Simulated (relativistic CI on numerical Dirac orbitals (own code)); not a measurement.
**Pa²⁵⁺: sensitivity of the levels to the model**

Base calculation: Dirac-Coulomb-Breit CI, separate exchange-only KLI orbitals for each configuration, QED by a radiative potential, unscaled Slater integrals.

CI space (outside the closed core [Kr] 4d10): 4f14 5s2 5p4, 4f14 5s 5p5, 4f14 5s2 5p3 5d, 4f14 5p6, 4f14 5s 5p4 5d, 4f14 5s2 5p3 5f, 4f13 5s2 5p5, 4f14 5s 5p4 5f, 4f14 5s2 5p3 5g, 4f14 5p5 5d, 4f14 5s2 5p3 6s. Double excitations out of closed p, d and f shells are left out; levels of such configurations are missing from the list, as are those of other unlisted configurations, and high levels can miss mixing partners.

Variants: (1) P86 correlation estimate; (2) one mean potential for all configurations. Shifts of the energy above 4f14 5s2 5p4 3P_2, in cm⁻¹, for the lowest level and the first level of each name with at least 55 % of one term (blank where a level changes its place among those of its configuration and J or its character, or is not in the variant):

```
                Level     Base   Δ(1)    Δ(2)
    4f14 5s2 5p4 3P_2        0      0       0
    4f14 5s2 5p4 1S_0    49758     -6      -2
    4f14 5s2 5p4 3P_1   487839     +4    -160
    4f14 5s2 5p4 1D_2   510505     +7    -152
4f14 5s2 5p3 5d 3P°_0   812365  +1684    -685
    4f14 5s2 5p4 3P_0  1018733    +12    -316
    4f14 5s 5p5 3P°_2  1042013  +1026    -382
4f14 5s2 5p3 5d 3G°_5  1391246  +1694    -607
    4f14 5s 5p5 3P°_0  1551609  +1077    -322
    4f13 5s2 5p5 3F_4  1850317  +3848  +14137
    4f13 5s2 5p5 3G_5  1863667  +3737  +13565
  4f14 5s 5p4 5d 3P_0  1869670  +2358    -821
    4f13 5s2 5p5 1D_2  1880386  +3840  +15565
```

At this charge energies of transitions that change n are usually good to better than 1 %, and those within a shell (Δn = 0) to a few per cent.

Ionisation energy from the two ground configurations alone: base 737.772 eV; P86 correlation estimate 739.425 eV. The NIST ASD value (theoretical) is 760 eV. The gap of more than 2 % comes from missing correlation, or from a tabulated value that is itself an estimate.

LS names give the leading component of a level, which can be under half, so a name can repeat, a term be missing and a line seem to break the LS rules.

Time and hardware: 3 timed runs behind this took 0.42 to 0.92 s of wall time each, on one thread of Arm Neoverse V2. The hosts were shared with other jobs.
